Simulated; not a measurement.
`S[SiH2][GeH2][I]`. Charge 0, multiplicity 1. I takes the def2 core potential.

```xyz
9

S     0.7787    1.7659   -1.4279
Si   -0.0954   -0.1609   -1.1808
Ge    0.1074   -0.7993    1.1043
I    -0.9196    1.1421    2.3706
H     0.1256    2.2881   -0.3707
H     0.6714   -1.0758   -2.0642
H    -1.5344   -0.2024   -1.5488
H    -0.6905   -2.0463    1.5190
H     1.5569   -0.9114    1.5985
```

Task: What are the harmonic wavenumbers in cm⁻¹ at PBE0-D4/def2-TZVP (finite differences of forces, unscaled)? (An estimate is asked.)

Result: the program gave: 45, 69, 125, 229, 241, 343, 383, 475, 527, 597, 615, 675, 764, 833, 858, 926, 2143, 2160, 2218, 2235, 2666.

Task: Is this a minimum?

Result: Yes, all 21 modes are real.

Task: Give the ideal-gas thermochemistry at 298.15 K and 1 bar (rigid rotor, harmonic oscillator; point group C1, symmetry number 1).

Result: Zero-point energy 114.4 kJ/mol; H(298) − E = 138.0 kJ/mol; entropy 395.2 J/(mol·K), of which translation 178.4, rotation 127.3, vibration 89.4; G(298) − E = 20.1 kJ/mol. Modes under 100 cm⁻¹ are hindered rotations or soft bends, so the harmonic entropy is rough.

Task: And at 400, 500, 600, 800 and 1000 K?

Result: 
```csv
T (K),H − E (kJ/mol),S (J/mol/K),G − E (kJ/mol)
400,150.9,432.4,-22.1
500,164.9,463.7,-66.9
600,180.0,491.1,-114.7
800,212.3,537.5,-217.7
1000,247.0,576.1,-329.2
```

Task: Rotational constants (cm⁻¹)?

Result: 0.061, 0.02461, 0.0186.

Wall times of runs on this molecule (9 atoms): PBE0-D4/def2-TZVP relaxation, 34 s; PBE0-D4/def2-TZVP vibrational analysis, 2.8 min. They ran on 4 threads of AMD EPYC 7B13. The hosts were shared with other jobs. The program was a development build.
